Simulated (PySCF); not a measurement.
**33S chemical shifts**

PySCF 2.14 calculation with PBE0/pcSseg-1 with gauge-including orbitals and GFN2-xTB structure; non-relativistic, rapidly exchanging positions averaged, gas phase, single conformer.

Shieldings were converted by a linear fit to measured shifts: 33S: δ = 158.28 − 0.937σ (rms 33.3 ppm, 20 shifts vs sulfate, solution or neat liquid). Occasional misses reach two or three times the rms, and more in compound classes unlike the fitted ones.

Task: Give the 33S shifts of `C[C@@H](S)[C@@H]1CC[SiH2]1`, `C=N[SiH2][C@@H](C)CS`, `CC(C)[C@H]1CS[SiH2]1`, `[SiH3][C@@H]1CCCSC1`.

Result: 
```
                  compound                                   environment  δ (ppm)
C[C@@H](S)[C@@H]1CC[SiH2]1                                  thiol sulfur     -329
      C=N[SiH2][C@@H](C)CS                                  thiol sulfur     -401
      CC(C)[C@H]1CS[SiH2]1  sulfur bonded to C, Si, in a 4-membered ring     -492
       [SiH3][C@@H]1CCCSC1                                sulfide sulfur     -290
```

Task: Order these by 33S shift, lowest first.
A. CC(C)S[C@H]1C[SiH2]1
B. CC(=S)O[SiH2][SiH2][SiH3]
C. C=CO[Si@@H]([SiH3])S[SiH3]
D. C=C(CCC)S[SiH3]
E. C=C(C)S[SiH2]NC
F. O=CCS[SiH2][SiH2][SiH3]

Result: C (-600 ppm, sulfur bonded to 2 Si), F (-494 ppm, sulfur bonded to C, Si), D (-400 ppm, sulfur bonded to C, Si), E (-355 ppm, sulfur bonded to C, Si), A (-241 ppm, sulfide sulfur), B (147 ppm, thione sulfur).

Cost: 10 timed runs behind this (PBE0/pcSseg-1 NMR shielding; inputs of 17 to 19 atoms) took 30 to 79 s of wall time each (median 60 s), on one thread of various Arm Neoverse and Intel Xeon processors. The hosts were shared, so the times are rough.
